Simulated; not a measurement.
Program: an electronic-structure code. Geometries: PBE0-D4/def2-TZVP. ΔE: electronic, gas phase. CCSD(T)/CBS is the MP2 limit (def2-TZVPP, def2-QZVPP) plus CCSD(T) − MP2 in def2-TZVPP, frozen cores. This one scheme is used for every species, atoms too. Functionals use def2-TZVPP. B3LYP here is the variant with VWN-RPA as its local correlation; programs differ in this. No spin–orbit coupling; open shells (•) take unrestricted orbitals. Spin–orbit coupling would lower the free atoms: a little for C, O, Si; clearly for Se. Bonds to Se are less sure, by a few kJ/mol each and by 10 to 20 or more in all where they break to atoms, as the def2 sets lack core-valence functions. Scalar relativity is left out up to krypton. One conformer a species, not always the lowest.

Consider the atomization: `N[SiH2]C(=O)[SeH]` → C• + 5 H• + N• + O• + Se• + Si•.

`N[SiH2]C(=O)[SeH]`:

Z-matrix (Å, degrees):
```
Si
C 1 1.931
N 1 1.703 2 114.7
H 1 1.483 2 105.3 3 121.0
H 1 1.483 2 105.3 3 -121.1
Se 2 1.975 1 115.2 3 -180.0
O 2 1.194 1 125.1 3 0.0
H 3 1.007 1 120.1 2 72.2
H 3 1.007 1 120.1 2 -72.0
H 6 1.471 2 93.7 1 0.0
```

```
             level  ΔE (kJ/mol)  difference from CCSD(T)/CBS
            PBE-D4       3579.2                         98.2
         r2SCAN-D4       3489.7                          8.7
           PBE0-D4       3469.3                        -11.7
          B3LYP-D4       3485.0                          4.0
           ωB97X-V       3491.1                         10.1
           ωB97M-V       3479.0                         -2.0
            B2PLYP       3435.6                        -45.4
               PBE       3555.0                         74.0
            r2SCAN       3483.8                          2.8
              PBE0       3448.6                        -32.4
             B3LYP       3445.5                        -35.5
     HF/def2-TZVPP       2312.9                      -1168.1
    MP2/def2-TZVPP       3429.5                        -51.5
SCS-MP2/def2-TZVPP       3417.9                        -63.1
   CCSD/def2-TZVPP       3288.2                       -192.8
CCSD(T)/def2-TZVPP       3362.6                       -118.4
     HF/def2-QZVPP       2319.9                      -1161.1
    MP2/def2-QZVPP       3499.9                         18.9
SCS-MP2/def2-QZVPP       3497.1                         16.1
      HF/CBS(def2)       2320.9                      -1160.1
     MP2/CBS(def2)       3547.9                         66.9
    CCSD/CBS(def2)       3406.6                        -74.4
       CCSD(T)/CBS       3481.0                            0
```

Largest T1 diagnostic among the species: 0.014.

The D4 term adds +39.4 kJ/mol with B3LYP and +20.7 kJ/mol with PBE0; it sums over pairs of atoms, weighted by their polarisabilities, and B3LYP, whose exchange is more repulsive, gets the larger term. In def2-TZVPP, CCSD(T) changes the Hartree–Fock value by +1049.6 kJ/mol (the triples alone add +74.3 kJ/mol) and MP2 changes it by +1116.6 kJ/mol; breaking electron pairs costs correlation energy, which Hartree–Fock lacks. From PBE to PBE0 (25 % exact exchange), in def2-TZVPP and without D4, ΔE moves by −106.4 kJ/mol: exact exchange takes away binding that semilocal exchange gives to molecules.

For atomizations the MP2-based limit and the directly extrapolated one differ by several kJ/mol either way, and by 10 to 25 for some Ge, Se and Sn compounds, so smaller differences from it don't rank the levels.

Wall-clock times of runs on species here (10 atoms): PBE-D4/def2-TZVPP single point, 2.3 s; r2SCAN-D4/def2-TZVPP single point, 3.8 s; B3LYP-D4/def2-TZVPP single point, 4.1 s; wB97M-V/def2-TZVPP single point, 8.5 s; MP2/def2-QZVPP single point, 23 s; CCSD(T)/def2-TZVPP single point, 2.4 min. They ran on 4 threads of Intel Xeon Platinum 8488C. The hosts were shared with other jobs. The program was a development build.
